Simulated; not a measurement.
All-electron atom: Es34+ in [Kr] 4d10 4f14 5s2 5p3. All-electron calculation, scalar-relativistic Kohn-Sham, LB94 model potential, spin-polarised, spherical densities, finite nucleus; open shells are filled with parallel spins first (spin-orbit coupling, left out, can overturn this in heavy ions); Fermi nuclear charge, rms radius 5.85 fm (estimated from 0.836 A^(1/3) + 0.57 fm). Program: a radial shooting solver on a logarithmic mesh with Libxc functionals.

X-ray form factor f0, the Fourier transform of the density (f0(0) = 65):

sin(theta)/lambda (1/angstrom),f0 (electrons)
0.05,64.897
0.1,64.591
0.15,64.086
0.2,63.392
0.25,62.519
0.3,61.482
0.4,58.983
0.5,56.039
0.6,52.805
0.8,46.027
1,39.548
1.25,32.566
1.5,27.012
2,19.580

The run behind this took 0.33 s on one thread (processor not recorded).
